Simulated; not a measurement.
One geometry of cis-Co(H2O)2(tfac)2 (C₁₀H₁₂CoF₆O₆), several levels of theory.

```yaml
crystal:
  periodic: [false, false, false]
  atoms:
    - {symbol: C, position_ang: [-1.788809, 0.754319, 0.410059]}
    - {symbol: C, position_ang: [-3.126341, 0.292799, -0.119441]}
    - {symbol: C, position_ang: [-1.403959, 2.111490, 0.206713]}
    - {symbol: C, position_ang: [-0.179073, 2.650814, 0.618152]}
    - {symbol: C, position_ang: [0.082240, 4.154012, 0.419248]}
    - {symbol: C, position_ang: [0.749823, -2.699889, 0.038157]}
    - {symbol: C, position_ang: [0.563468, -4.174177, 0.310439]}
    - {symbol: C, position_ang: [0.500423, -2.191422, -1.265805]}
    - {symbol: C, position_ang: [0.680951, -0.849142, -1.638507]}
    - {symbol: C, position_ang: [0.255623, -0.421060, -3.055695]}
    - {symbol: Co, position_ang: [0.950255, 0.036446, 1.075452]}
    - {symbol: F, position_ang: [0.167123, 4.776163, 1.616693]}
    - {symbol: F, position_ang: [-0.883623, 4.770071, -0.297220]}
    - {symbol: F, position_ang: [1.256964, 4.340132, -0.222945]}
    - {symbol: F, position_ang: [-0.898867, 0.293103, -2.973303]}
    - {symbol: F, position_ang: [0.026418, -1.465675, -3.883758]}
    - {symbol: F, position_ang: [1.183772, 0.366651, -3.627385]}
    - {symbol: O, position_ang: [0.812418, -0.519097, 3.192178]}
    - {symbol: O, position_ang: [3.045056, 0.683718, 1.168255]}
    - {symbol: O, position_ang: [-1.064868, -0.128717, 0.982257]}
    - {symbol: O, position_ang: [0.791743, 2.042175, 1.184050]}
    - {symbol: O, position_ang: [1.124352, -1.981837, 1.027505]}
    - {symbol: O, position_ang: [1.112333, 0.119857, -0.930921]}
    - {symbol: H, position_ang: [0.966250, -1.456879, 2.929203]}
    - {symbol: H, position_ang: [-0.161997, -0.478186, 3.277512]}
    - {symbol: H, position_ang: [2.743955, 1.616929, 1.268791]}
    - {symbol: H, position_ang: [3.253147, 0.632659, 0.212779]}
    - {symbol: H, position_ang: [-3.496543, -0.561843, 0.477107]}
    - {symbol: H, position_ang: [-2.972537, -0.062522, -1.161415]}
    - {symbol: H, position_ang: [-3.880230, 1.101996, -0.146410]}
    - {symbol: H, position_ang: [-2.119269, 2.784330, -0.281509]}
    - {symbol: H, position_ang: [-0.237229, -4.306708, 1.068349]}
    - {symbol: H, position_ang: [1.492026, -4.589390, 0.753365]}
    - {symbol: H, position_ang: [0.300421, -4.750354, -0.595403]}
    - {symbol: H, position_ang: [0.154575, -2.890768, -2.036524]}
basis:
  gaussian: {orbitals: def2-TZVP, fitting: {mean_field: def2-universal-jkfit}, initial_orbitals: start.molden}
magnetization: {spin_polarized: true, initial_magnetization: 3}
hamiltonian: {xc: {name: wB97X-V}}
scf: {omitted_lower_state_checks: [starts]}
output: {orbitals: {seedname: orbitals}}
```

The file start.molden holds the orbitals of an earlier run on this structure, at another level or in another basis.

```sh
$ dft run in.yaml --threads 4 --pin off --events-out ev --progress --plain --max-ram 46080MiB --backend cuda --devices 0, --max-vram 37GiB
```

Output, abridged:

```
Functional definition: wB97X-V
2154 factors; integrals over basis functions are off by at most 1.6e0 eV
2154 factors; integrals over basis functions are off by at most 3.5e-7 eV
mean field evaluation 1: about -76780.3193 eV, gradient 1.5e1 eV
mean field evaluation 2: about -76780.5107 eV, gradient 3.7e-1 eV
mean field evaluation 4: about -76780.5348 eV, gradient 5.4e-3 eV
mean field evaluation 8: about -76780.5348 eV, gradient 3.9e-5 eV
mean field -76780.53481520 eV, -2821.6326107429 hartree, gradient 1.2e-5 eV, S^2 3.756842; 0 other end points of the search recorded, 0 dependent functions left out
reference -76780.53481203 eV, -2821.6326106263 hartree; 102, 99 occupied and 697, 700 virtual orbitals, 2154 factors
Total energy: -76780.53481203 eV, -2821.6326106263 hartree
Checks for a lower state left out: starts
```

Hardware: 4 threads of AMD EPYC 7R13 on a shared host and a share (37 GiB) of an NVIDIA H100 80GB HBM3. Wall time 23 s, peak host memory 1.9 GiB.

First input, but with `hamiltonian: {xc: r2scan, dispersion: d4}` (abridged; 13 s):

```
Functional definition: r2SCAN
mean field evaluation 16: about -76778.7844 eV, gradient 5.5e-6 eV
mean field -76778.78438103 eV, -2821.5682834735 hartree, gradient 5.6e-6 eV, S^2 3.766708
Total energy: -76779.16028017 eV, -2821.5820975123 hartree
Checks for a lower state left out: starts
```

As the first input, with `hamiltonian: {xc: pbe, dispersion: d4}`, `output: {forces: true, orbitals: {seedname: orbitals}}` (abridged; 10 s):

```
Functional definition: PBE
mean field -76749.38086547 eV, -2820.4877242071 hartree, gradient 1.6e-5 eV, S^2 3.773213
Total energy: -76750.58113370 eV, -2820.5318332509 hartree
Atom 0 force     0.017800     0.160402    -0.047853 eV/Å
Atom 1 force    -0.130711    -0.071068    -0.059944 eV/Å
Atom 2 force     0.049793     0.070872     0.025867 eV/Å
Atom 3 force    -0.289863    -0.250048    -0.014403 eV/Å
Atom 4 force    -0.061112    -0.262418    -0.015399 eV/Å
Atom 5 force    -0.010711     0.033367    -0.169075 eV/Å
Atom 6 force    -0.011433    -0.182566     0.083633 eV/Å
Atom 7 force    -0.009852     0.037789    -0.040389 eV/Å
Atom 8 force    -0.001670    -0.259819     0.214649 eV/Å
Atom 9 force     0.092313    -0.080778     0.206239 eV/Å
Atom 10 force    -0.158755    -0.016248    -0.163706 eV/Å
Atom 11 force     0.011189     0.132164     0.168249 eV/Å
Atom 12 force    -0.077068     0.115742    -0.078005 eV/Å
Atom 13 force     0.149284     0.086114    -0.100775 eV/Å
Atom 14 force    -0.133838     0.079511    -0.056012 eV/Å
Atom 15 force    -0.033567    -0.086700    -0.139608 eV/Å
Atom 16 force     0.112029     0.103564    -0.128376 eV/Å
Atom 17 force    -0.179803    -0.189112     0.055358 eV/Å
Atom 18 force     0.075164     0.190589    -0.173955 eV/Å
Atom 19 force    -0.123068     0.112434    -0.042565 eV/Å
Atom 20 force    -0.148798     0.071692    -0.030441 eV/Å
Atom 21 force    -0.000578    -0.093282    -0.158957 eV/Å
Atom 22 force    -0.046984    -0.133569    -0.131481 eV/Å
Atom 23 force     0.072047     0.113449     0.102714 eV/Å
Atom 24 force     0.128859     0.091433     0.068883 eV/Å
Atom 25 force     0.102445    -0.114630     0.092168 eV/Å
Atom 26 force     0.050595    -0.080362     0.135062 eV/Å
Atom 27 force     0.085227     0.236540    -0.152075 eV/Å
Atom 28 force    -0.064281     0.082067     0.261098 eV/Å
Atom 29 force     0.211052    -0.202511     0.019264 eV/Å
Atom 30 force     0.192154    -0.215560     0.143139 eV/Å
Atom 31 force     0.200316     0.041800    -0.214185 eV/Å
Atom 32 force    -0.239063     0.116256    -0.135727 eV/Å
Atom 33 force     0.072971     0.173832     0.233088 eV/Å
Atom 34 force     0.097916     0.189054     0.243520 eV/Å
Dipole moment:    -0.355897    -0.859685     0.214749 e Å
Checks for a lower state left out: starts
```

The first input with `gaussian: {orbitals: def2-SVP, initial_orbitals: start.molden}`, `hamiltonian: {xc: pbe, dispersion: d4}` (abridged; 7 s):

```
Functional definition: PBE
mean field evaluation 16: about -76698.6930 eV, gradient 1.2e-5 eV
mean field -76698.69295631 eV, -2818.6249779031 hartree, gradient 1.2e-5 eV, S^2 3.772600
Total energy: -76699.89322782 eV, -2818.6690870677 hartree
Checks for a lower state left out: starts
```

First input, but with `hamiltonian: {xc: pbe0, dispersion: d4}` (abridged; 26 s):

```
Functional definition: PBE0
mean field evaluation 16: about -76749.6861 eV, gradient 1.1e-1 eV
mean field -76749.69085772 eV, -2820.4991162123 hartree, gradient 9.8e-6 eV, S^2 3.758895
Total energy: -76750.73913881 eV, -2820.5376398318 hartree
Checks for a lower state left out: starts
```

Geometry: PBE-D4/def2-SVP.

Single mean-field runs in def2-TZVP are fitted with def2-universal-jkfit.
